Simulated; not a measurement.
`[NH2][Hf]([F])([Cl])[Cl]` + `CC(C)N` → `CC(C)[NH][Hf]([F])([Cl])[Cl]` + NH₃  (ligand exchange at the Hf–N bond)

Isolated molecules relaxed with PBE0-D4/def2-TZVP; ΔE leaves out vibrations. CBS: MP2 limit from def2 TZ/QZ plus the TZ coupled-cluster correction, frozen cores. This one scheme is used for every species. Functionals use def2-TZVPP. B3LYP here is the variant with VWN-RPA as its local correlation; programs differ in this. HSE06 is defined as in plane-wave codes. def2 core potentials past Kr. For Hf outer-core shells are correlated without core-valence functions, which leaves a few kJ/mol of doubt a bond. One conformer a species, not always the lowest.

Question: Is it downhill or uphill in electronic energy at CCSD(T)/CBS, and by how much? (Best estimate.)

Answer: The calculation gave: Downhill: ΔE = -11.6 kJ/mol.

Question: What do these levels give: revPBE-D4, B3LYP, r2SCANh, HSE06, LC-ωPBE, HF/CBS(def2)? (An estimate is asked.)

Answer: the program gave: revPBE-D4 -8.2, B3LYP 3.0, r2SCANh -4.7, HSE06 -0.8, LC-ωPBE 0.4, HF/CBS(def2) 8.3 kJ/mol.

Largest T1 diagnostic among the species: 0.014.

The D4 term adds −10.8 kJ/mol with B3LYP and −6.6 kJ/mol with PBE0; it sums over pairs of atoms, weighted by their polarisabilities, and B3LYP, whose exchange is more repulsive, gets the larger term. In def2-TZVPP, CCSD(T) changes the Hartree–Fock value by −21.8 kJ/mol (the triples alone add −3.9 kJ/mol) and MP2 changes it by −25.0 kJ/mol.

Wall-clock times of runs on species here (4 to 16 atoms): revPBE-D4/def2-TZVPP single point (4 runs), 0.56 to 2.7 s each on 2 to 4 threads, plus one NVIDIA H100 GPU for one of the runs; PBE0-D4/def2-TZVP vibrational analysis (4 runs), 7.5 s to 2.4 min each on 2 to 4 threads, plus one NVIDIA H100 GPU for one of the runs. They ran on various AMD EPYC, Arm Neoverse and Intel Xeon processors. The hosts and some GPUs were shared, so the times are rough. The program was a development build.
